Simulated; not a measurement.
Molecule: sum formula AlN₂H₄F, charge 0, multiplicity 1. SMILES: [NH2][Al]([NH2])[F]

Atoms: N1, Al2, N3, F4, H5, H6, H7, H8. Bonds: N1-Al2, N1-H5, N1-H6, Al2-N3, Al2-F4, N3-H7, N3-H8.

Optimised bond lengths (Å) and angles (degrees) at several levels: HF/def2-TZVP with the program; PBE/def2-TZVP with the program; r2SCAN/def2-TZVP with the program; B3LYP-D3(BJ)/def2-TZVP with the program; PBE0/def2-TZVP with the program; wB97X-V/def2-TZVP with the program; MP2/def2-TZVP with the program.

| coordinate | HF/def2-TZVP | PBE/def2-TZVP | r2SCAN/def2-TZVP | B3LYP-D3(BJ)/def2-TZVP | PBE0/def2-TZVP | wB97X-V/def2-TZVP | MP2/def2-TZVP |
|---|---|---|---|---|---|---|---|
| N1-Al2 | 1.754 | 1.771 | 1.760 | 1.762 | 1.759 | 1.762 | 1.766 |
| N1-H5 | 0.994 | 1.014 | 1.007 | 1.007 | 1.006 | 1.007 | 1.007 |
| Al2-N3 | 1.754 | 1.771 | 1.760 | 1.762 | 1.759 | 1.762 | 1.766 |
| Al2-F4 | 1.632 | 1.670 | 1.653 | 1.657 | 1.652 | 1.657 | 1.658 |
| Al2-N1-H5 | 125.8 | 125.7 | 125.9 | 125.6 | 125.6 | 125.6 | 125.7 |
| Al2-N1-H6 | 124.1 | 123.8 | 124.0 | 124.0 | 123.9 | 124.0 | 123.9 |
